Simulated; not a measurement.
He II, 1 electrons, occupied as 2s1 (not the ground configuration). Method: non-relativistic Kohn-Sham, r2SCAN, spin-unpolarised, spherical densities, point nucleus; meta-GGA in the generalised Kohn-Sham scheme; without spin polarisation the odd electron is poorly described; computed with a radial shooting solver on a logarithmic mesh with Libxc functionals.

Unscreened Slater integrals over Kohn-Sham orbitals (eV). Empty in this configuration: 1s.

integral,value
"F0(2s,2s)",8.1218
"F0(2s,1s)",11.443
"G0(2s,1s)",1.3404
"F0(1s,1s)",38.567

Timing: the run behind this needed 0.03 s of wall time on one thread (processor not recorded).
